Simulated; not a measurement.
Reactions of BH4NS2, SMILES `NB(S)S`.

Program: an electronic-structure code. Geometries: PBE0-D4/def2-TZVP. ΔE: electronic, gas phase. CBS: MP2 limit from def2 TZ/QZ plus the TZ coupled-cluster correction, frozen cores. This one scheme is used for every species. DFT in def2-TZVPP. For V outer-core shells are correlated without core-valence functions, which leaves a few kJ/mol of doubt a bond. Scalar relativity is left out up to krypton. Each species was taken in one conformer, which may not be the lowest.

| reaction | CCSD(T)/def2-SVP (kcal/mol) | LDA (SPW92) (kcal/mol) | ωB97X-V (kcal/mol) | r2SCAN-D4 (kcal/mol) |
| --- | --- | --- | --- | --- |
| `NB(S)S` + H–F → `FB(S)S` + NH₃ | -8.8 | -5.3 | -7.0 | -7.6 |
| `NB(S)S` + H₂S → `SB(S)S` + NH₃ | 10.2 | 9.0 | 9.3 | 7.8 |
| `NB(S)S` + `[O]=[V]([OH])([OH])[Cl]` → `SB(S)Cl` + `[NH2][V](=[O])([OH])[OH]` | 26.1 | 25.8 | 25.8 | 26.4 |
| `NB(S)S` + CH₃OH → `COB(N)S` + H₂S | -15.2 | -13.4 | -12.9 | -12.5 |

Task: Give the CCSD(T)/CBS values in the same order. (An estimate is asked.)

Result: Computed: -5.1, 8.0, 25.0, -12.4 kcal/mol.

Largest T1 diagnostic: 0.033, for `[NH2][V](=[O])([OH])[OH]`, so its coupled-cluster energy is less sure.

Wall times of runs on species here (2 to 11 atoms): CCSD(T)/def2-SVP single point (11 runs), 0.15 to 15 s each; PBE0-D4/def2-TZVP vibrational analysis (11 runs), 1.2 s to 2.9 min each. They ran on 2 to 4 threads of various AMD EPYC, Arm Neoverse and Intel Xeon processors (where recorded). Some hosts were shared with other jobs. The program was a development build.
